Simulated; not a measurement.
All-electron atom: the americium ion Am74+ in [Ar] 3d3.

Method: scalar-relativistic Kohn-Sham, LDA (Slater exchange, Perdew-Wang correlation), spin-polarised, spherical densities, point nucleus; open shells are filled with parallel spins first (spin-orbit coupling, left out, can overturn this in heavy ions); computed with a radial shooting solver on a logarithmic mesh with Libxc functionals.

Energy parts (Ry):
total: -48035.3602
kinetic: 59529.7692
electron-nucleus: -112061.5642
Hartree: 5010.2105
exchange-correlation: -513.7757

Orbitals (lengths in bohr, moments of r in powers of bohr; r(90%) holds 90 % of the orbital's charge):
\begin{tabular}{lrrrrr}
orbital & occ. & eigenvalue (Ry) & <r^4> & <r> & r(90%) \\ \hline
1s up & 1 & -9677.954 & 1.641e-07 & 0.01299 & 0.0241 \\
1s down & 1 & -9677.906 & 1.640e-07 & 0.01299 & 0.0241 \\
2s up & 1 & -2185.685 & 0.00002153 & 0.05426 & 0.0848 \\
2s down & 1 & -2184.174 & 0.00002149 & 0.05423 & 0.0848 \\
2p up & 3 & -1873.006 & 0.00002006 & 0.05095 & 0.0833 \\
2p down & 3 & -1871.672 & 0.00002001 & 0.05092 & 0.0832 \\
3s up & 1 & -838.8406 & 0.0006381 & 0.1347 & 0.197 \\
3s down & 1 & -836.9320 & 0.0006405 & 0.1348 & 0.197 \\
3p up & 3 & -750.1079 & 0.0007323 & 0.1375 & 0.204 \\
3p down & 3 & -748.2697 & 0.0007356 & 0.1376 & 0.205 \\
3d up & 3 & -688.0693 & 0.0005125 & 0.1233 & 0.188 \\
3d down & 0 & -685.7976 & 0.0005160 & 0.1234 & 0.188 \\
\end{tabular}

The highest occupied level is 3d up at -9361.7 eV. Spin moment in Bohr magnetons: 3. The density falls to 0.001 e/bohr^3 at r = 0.46 bohr. For comparison, the ionisation energy in NIST's Atomic Spectra Database is 9560 eV (theoretical). In exact Kohn-Sham theory the highest level is minus the ionisation energy; the functional's error, spin-orbit coupling or QED terms that a run lacks, the filling of open shells and the uncertainty of a tabulated value can all part the two. Summed over all electrons, <r^2> = 0.2523 bohr^2, which gives a Langevin (diamagnetic) susceptibility term of -0.2 x 10^-6 cm^3/mol.

Run time: the run behind this took 0.18 s of wall time on one thread (processor not recorded).
